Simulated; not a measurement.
The gradient vanishes at this geometry of [BeH2]+ (point group D∞h).

```xyz
3

Be     0.0000     0.0000     0.0000
H      0.6186    -0.8209     1.0690
H     -0.6186     0.8209    -1.0690
```
Charge +1, spin multiplicity 2.

Problem. Minimum or saddle, according to PBE-D3(BJ)/def2-TZVP, unrestricted?

Solution. Saddle of order 2, 154i, 154i cm⁻¹. Modes (cm⁻¹): 154i, 154i, 1134, 1572. The lowest imaginary mode moves mainly H2, H3. Stepping along it and relaxing lowers the energy by 1.96 kcal/mol: the bonds are kept (that point against this one: Be–H 1.43 against 1.48 Å; sorted bond angles differing by up to 91°, perhaps another electronic state), and the point group is then C2v (minimum). The finite-difference Hessian keeps the D3 coordination weights fixed. At the final point <S²> = 0.75.
